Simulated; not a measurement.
Molecular dynamics of BBrFH3

Input:

```yaml
crystal:
  periodic: [false, false, false]
  atoms:
    - { symbol: B, position_ang: [0.57921, 0.053797, -0.038516] }
    - { symbol: Br, position_ang: [-1.239414, 0.958829, 0.861399] }
    - { symbol: H, position_ang: [0.989981, 0.822686, -0.857889] }
    - { symbol: H, position_ang: [1.218859, -0.419842, 0.854678] }
    - { symbol: H, position_ang: [-1.209605, -0.414332, -0.138669] }
    - { symbol: F, position_ang: [-0.339031, -1.00114, -0.681104] }
magnetization:
  spin_polarized: true
basis:
  gaussian: { orbitals: def2-SVP }
hamiltonian:
  xc: b3lyp
  dispersion: d4
md:
  timestep: 0.5
  n_steps: 200
  ensemble: nve
  temperature: 300.0
  initial_velocities: maxwell_boltzmann
  seed: 6419
```

Command:

```bash
$ dft run input.yaml --threads 2 --pin off --max-ram 3072MiB --backend cpu --events-out ev --progress --plain --runs-dir out
```

It starts at the highest image of a converged band, a first-order saddle point between two minima.

Output, in part (step lines, the closing report, with atoms numbered from 0):

```
md step     0: t =     0.00 fs  T =   300.0 K  F+E_penalty+E_count = -73478.27505313 eV  E_kin = 0.155112 eV  conserved = -73478.11994113 eV  (26 SCF iters)
[... lines left out ...]
Total energy: -73478.33365721 eV, -2700.2789564991 hartree
Atom 0 at     0.547527     0.694914     0.454070 Å, force     0.917325    -0.179072    -0.216363 eV/Å
Atom 1 at    -1.220933     1.059772     0.929645 Å, force    -0.938251    -0.008476     0.296314 eV/Å
Atom 2 at     0.966964     1.336412    -0.458439 Å, force     0.188772    -0.029126    -0.132882 eV/Å
Atom 3 at     1.192027    -0.101047     1.086084 Å, force    -0.139450     0.064606    -0.062005 eV/Å
Atom 4 at    -0.971009    -1.364740    -0.618454 Å, force     0.555465    -0.523203    -0.757606 eV/Å
Atom 5 at    -0.408746    -1.784226    -1.256431 Å, force    -0.583861     0.675270     0.872542 eV/Å
Dipole moment:    -0.139838     0.177502     0.243408 e Å
```

The steps, from the saved trajectory:

| time (fs) | T (K) | potential energy less start (eV) | conserved less start (meV/atom) |
| --- | --- | --- | --- |
| 0 | 300 | 0.000 | 0.00 |
| 3 | 240 | 0.031 | 0.01 |
| 6 | 124 | 0.091 | 0.04 |
| 9 | 122 | 0.092 | 0.02 |
| 12 | 193 | 0.056 | 0.02 |
| 15 | 321 | -0.011 | 0.01 |
| 18 | 404 | -0.054 | 0.01 |
| 21 | 492 | -0.099 | 0.00 |
| 24 | 568 | -0.138 | 0.03 |
| 27 | 687 | -0.200 | -0.03 |
| 30 | 689 | -0.201 | 0.03 |
| 33 | 656 | -0.184 | 0.01 |
| 36 | 627 | -0.169 | -0.02 |
| 39 | 591 | -0.150 | 0.06 |
| 42 | 605 | -0.158 | 0.00 |
| 45 | 595 | -0.153 | -0.05 |
| 48 | 535 | -0.121 | 0.03 |
| 51 | 537 | -0.122 | 0.06 |
| 54 | 628 | -0.170 | -0.07 |
| 57 | 637 | -0.175 | -0.05 |
| 60 | 562 | -0.135 | 0.05 |
| 63 | 514 | -0.111 | 0.01 |
| 66 | 515 | -0.111 | -0.06 |
| 69 | 497 | -0.102 | 0.02 |
| 72 | 491 | -0.099 | 0.06 |
| 75 | 497 | -0.102 | -0.01 |
| 78 | 505 | -0.106 | -0.04 |
| 81 | 512 | -0.109 | 0.04 |
| 84 | 537 | -0.122 | 0.03 |
| 87 | 536 | -0.122 | -0.07 |
| 90 | 437 | -0.071 | -0.04 |
| 93 | 334 | -0.017 | 0.07 |
| 96 | 365 | -0.034 | 0.00 |
| 99 | 424 | -0.064 | -0.07 |

All steps were run. The conserved energy stayed within 0.078 meV per atom of its start (net change -0.0043 meV per atom), so the integration is sound. The kinetic energy rose, since the run started high on the potential surface and went downhill. It ends in pieces (BBrH2 + FH), so much of that is their flight and rotation, not heat. A run of 0.1 ps of so small a system gives no equilibrium averages. The orbitals were unrestricted but ended closed-shell.

Between its relaxed ends the band would form B1–F6, Br2–H5 and break B1–Br2, H5–F6. These pairs go: B1–F6 1.54 → 3.16 Å, Br2–H5 1.70 → 2.89 Å, B1–Br2 2.22 → 1.87 Å, H5–F6 1.18 → 0.95 Å. In the last frame they stand as before the step (other bonds may differ from the relaxed reactants and products). It ends as BBrH2 + FH. Pairs count as bonded within 1.25 times the sum of covalent radii (0.12 Å more for H–H).

Last frame:

```xyz
6
Properties=species:S:1:pos:R:3
B 0.547 0.695 0.454
Br -1.221 1.060 0.930
H 0.967 1.336 -0.458
H 1.192 -0.101 1.086
H -0.971 -1.365 -0.619
F -0.409 -1.784 -1.256
```

Time of the run: 4.4 min on 2 threads of AMD EPYC 9R14 (Zen 4), with other jobs on the host, peak memory 0.24 GiB.
